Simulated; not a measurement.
Program: an electronic-structure code.

The input (input.yaml):

```yaml
crystal:
  lattice:
    - [7.398, 0.0, 0.0]
    - [-3.699, 6.406856, 0.0]
    - [0.0, 0.0, 11.0]
  atoms:
    - { symbol: C, position: [0.00076704, 0.00099331, 0.08087698] }
    - { symbol: C, position: [0.22290091, 0.1119483, 0.08162221] }
    - { symbol: C, position: [0.0009134, 0.33443517, 0.08084974] }
    - { symbol: C, position: [0.22289147, 0.44560855, 0.08127824] }
    - { symbol: C, position: [0.00079603, 0.66770549, 0.08095114] }
    - { symbol: C, position: [0.22300094, 0.77877919, 0.08079777] }
    - { symbol: C, position: [0.3340994, 0.00106271, 0.08097237] }
    - { symbol: C, position: [0.55630832, 0.11219111, 0.08107921] }
    - { symbol: C, position: [0.33413466, 0.33436606, 0.08296239] }
    - { symbol: C, position: [0.55655237, 0.44559942, 0.08162201] }
    - { symbol: C, position: [0.33406616, 0.66758815, 0.08084976] }
    - { symbol: C, position: [0.55637594, 0.77875293, 0.08093459] }
    - { symbol: C, position: [0.66749711, 0.0010032, 0.08099497] }
    - { symbol: C, position: [0.88974788, 0.11212434, 0.08093468] }
    - { symbol: C, position: [0.66743833, 0.3344023, 0.08097253] }
    - { symbol: C, position: [0.88972103, 0.44549992, 0.08079782] }
    - { symbol: C, position: [0.66750787, 0.66773348, 0.08087711] }
    - { symbol: C, position: [0.88964268, 0.77885724, 0.08074887] }
    - { symbol: S, position: [0.32008253, 0.34842944, 0.37940699], spin: 0.09 }
    - { symbol: H, position: [0.42349563, 0.24531831, 0.40592532] }
magnetization:
  spin_polarized: true
basis:
  ecutwfc: 420.0
kpoints:
  mp_grid: { grid: [2, 2, 1] }
hamiltonian:
  xc: pbe
scf:
  occupations: { method: fermi_dirac, width: 0.02 }
  lower_state_search: "off"
  max_iter: 83
neb:
  images: 5
  f_tol: 0.05
  initial_path: idpp
  max_iterations: 8
  spring: 2.0
  final_atoms:
    - { symbol: H, position: [0.75682896, 0.57865164, 0.40592532] }
    - { symbol: S, position: [0.65341586, 0.68176277, 0.37940699] }
    - { symbol: C, position: [0.8898857, 0.77893275, 0.08162201] }
    - { symbol: C, position: [0.66746799, 0.66769939, 0.08296239] }
    - { symbol: C, position: [0.88964165, 0.44552444, 0.08107921] }
    - { symbol: C, position: [0.66743273, 0.33439604, 0.08097237] }
    - { symbol: C, position: [0.88970927, 0.11208626, 0.08093459] }
    - { symbol: C, position: [0.66739949, 0.00092148, 0.08084976] }
    - { symbol: C, position: [0.5562248, 0.77894188, 0.08127824] }
    - { symbol: C, position: [0.33424673, 0.6677685, 0.08084974] }
    - { symbol: C, position: [0.55623424, 0.44528163, 0.08162221] }
    - { symbol: C, position: [0.33410037, 0.33432664, 0.08087698] }
    - { symbol: C, position: [0.55633427, 0.11211252, 0.08079777] }
    - { symbol: C, position: [0.33412936, 0.00103882, 0.08095114] }
    - { symbol: C, position: [0.22305436, 0.77883325, 0.08079782] }
    - { symbol: C, position: [0.00077166, 0.66773563, 0.08097253] }
    - { symbol: C, position: [0.22308121, 0.44545767, 0.08093468] }
    - { symbol: C, position: [0.00083044, 0.33433653, 0.08099497] }
    - { symbol: C, position: [0.22297601, 0.11219057, 0.08074887] }
    - { symbol: C, position: [0.0008412, 0.00106681, 0.08087711] }
  order_check: true
```

Run as:

```bash
$ dft run input.yaml --threads 2 --pin off --max-ram 5120MiB --backend cpu --events-out ev --progress --plain --runs-dir out
```

Problem. What happens when this is run?

Solution. The input was rejected before any iteration.

```
Error: 4 input errors — fix all and re-run
  1. invalid value for `neb.final_atoms`: atom 0 is H but atom 0 of crystal.atoms is C — the final endpoint must list the same atoms in the same order
  2. invalid value for `neb.final_atoms`: atom 1 is S but atom 1 of crystal.atoms is C — the final endpoint must list the same atoms in the same order
  3. invalid value for `neb.final_atoms`: atom 18 is C but atom 18 of crystal.atoms is S — the final endpoint must list the same atoms in the same order
  4. invalid value for `neb.final_atoms`: atom 19 is C but atom 19 of crystal.atoms is H — the final endpoint must list the same atoms in the same order
```

Time and hardware: the PBE path search behind this (20 atoms in its input) lasted 0.03 s of wall time on 2 threads of Intel Xeon Platinum 8488C (Sapphire Rapids). The host was shared with other jobs. The program was a development build.
